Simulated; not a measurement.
`B[SiH](C)[SiH3]` + `CC(C)I` → `C[SiH]([SiH3])I` + `BC(C)C`  (formal exchange of groups at the Si–B bond)

Computed with an electronic-structure code on PBE0-D4/def2-TZVP structures; ΔE is electronic, products minus reactants. CCSD(T)/CBS is the MP2 limit (def2-TZVPP, def2-QZVPP) plus CCSD(T) − MP2 in def2-TZVPP, frozen cores. Functionals use def2-TZVPP. B3LYP here is the variant with VWN-RPA as its local correlation; programs differ in this. Elements past krypton have def2 core potentials. For I outer-core shells are correlated without core-valence functions, which leaves a few kJ/mol of doubt a bond.

```csv
level,ΔE (kJ/mol)
r2SCAN-D4,-134.7
ωB97X-V,-140.0
PBE,-127.5
B3LYP,-134.7
```

(1) What does CCSD(T)/CBS give? (Best estimate.)

Largest T1 diagnostic among the species: 0.013.

## Answers

(1) Computed: -135.5 kJ/mol. The listed levels differ from it by 0.8, -4.5, 8.0, 0.8 kJ/mol.

From PBE to PBE0 (25 % exact exchange), in def2-TZVPP and without D4, ΔE moves by −9.8 kJ/mol. In def2-TZVPP, CCSD(T) changes the Hartree–Fock value by +21.9 kJ/mol (the triples alone add +3.9 kJ/mol) and MP2 changes it by +12.6 kJ/mol.

CCSD(T)/CBS has its own doubt, a few kJ/mol and more with outer-core shells, so smaller differences from it don't rank the levels.

Wall times of runs on species here (11 to 13 atoms): PBE0-D4/def2-TZVPP single point (4 runs), 2.2 to 6 s each; CCSD(T)/def2-TZVPP single point (4 runs), 1.9 to 6.8 min each. They ran on 2 to 4 threads of Arm Neoverse V1 or Arm Neoverse V2 (where recorded). Some hosts were shared, so the times are rough. The program was a development build.
